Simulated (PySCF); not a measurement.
## Finite-field polarisability of Sb⁺ (antimony, charge +1)

[Kr] 4d10 5s2 5p2, high-spin 3P determinant. Computed with PySCF 2.14 in def2-TZVPPD with the def2 core potential (28 electrons), with a scalar-relativistic core potential. Frozen: 4s2 4p6 4d10. Energy changes in a uniform field (μhartree):

```json
{"axis": "x", "F (au)": "0.0029", "HF": "-102.499", "MP2": "-100.545", "CCSD": "-100.133", "CCSD(T)": "-100.053"}
{"axis": "x", "F (au)": "0.0058", "HF": "-410.023", "MP2": "-402.209", "CCSD": "-400.560", "CCSD(T)": "-400.241"}
{"axis": "y", "F (au)": "0.0027", "HF": "-96.450", "MP2": "-95.044", "CCSD": "-94.704", "CCSD(T)": "-94.652"}
{"axis": "y", "F (au)": "0.0054", "HF": "-385.928", "MP2": "-380.306", "CCSD": "-378.942", "CCSD(T)": "-378.734"}
```

By symmetry the remaining axis equals y.

**Question.** Derive α along x at CCSD(T) from the two fields.

**Answer.** With ΔE = −αF²/2 − γF⁴/24, α = −(16 ΔE(F) − ΔE(2F))/(6F²) = 23.79 bohr³.

**Question.** And the mean polarisability at each level?

**Answer.** The components xx, yy, zz at CCSD(T) are 23.79, 25.96, 25.96, the third axis being equal by symmetry to one of the two computed. Means: HF 25.76, MP2 25.35, CCSD 25.26, CCSD(T) 25.24 bohr³.
